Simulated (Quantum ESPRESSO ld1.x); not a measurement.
Species: Th XI. Configuration: [Hg].

Method: scalar-relativistic Kohn-Sham, LDA (Slater exchange, Perdew-Zunger correlation), spin-polarised, spherical densities, point nucleus; computed with ld1.x of Quantum ESPRESSO 7.5.

Energy parts (eV):
total: -718687.6
kinetic: 838588.3
electron-nucleus: -1803244.5
Hartree: 257826.4
exchange-correlation: -11857.8

Orbitals (lengths in bohr, moments of r in powers of bohr):
orbital  occ.  eigenvalue (eV)      <r>       <r^4>   <1/r>
1s          2          -110114  0.01409   2.197e-07   118.2
2s          2         -20527.3  0.05921  0.00003043   27.83
2p          6         -17198.0  0.05488  0.00002716   23.48
3s          2         -5242.39   0.1528    0.001077   10.27
3p          6         -4313.41   0.1566    0.001266   9.041
3d         10         -3481.22   0.1422   0.0009745   8.412
4s          2         -1414.39   0.3317     0.02207   4.475
4p          6         -1110.64   0.3566     0.03042   3.953
4d         10         -796.300   0.3706     0.03856   3.572
4f         14         -459.565   0.3697     0.04638   3.225
5s          2         -411.049   0.6941      0.4056   2.008
5p          6         -317.468   0.7790      0.6572   1.740
5d         10         -216.340   0.9083       1.280   1.452
6s          2         -161.977    1.402       6.427  0.9486

The highest occupied level is 6s at -161.98 eV. Summed over all electrons, <r^2> = 24.27 bohr^2, which gives a Langevin (diamagnetic) susceptibility term of -19.2 x 10^-6 cm^3/mol. The density falls to 0.001 e/bohr^3 at r = 2.56 bohr. For comparison, the ionisation energy in NIST's Atomic Spectra Database is 165 eV (theoretical). In exact Kohn-Sham theory the highest level is minus the ionisation energy, but local and semilocal functionals leave it too shallow, through self-interaction and a potential that decays too fast; potentials with the right tail come closer.

Beside tabulated values, note that scalar-relativistic runs lack spin-orbit coupling.

Timing: the run behind this took 1.7 s of wall time on one thread (processor not recorded).
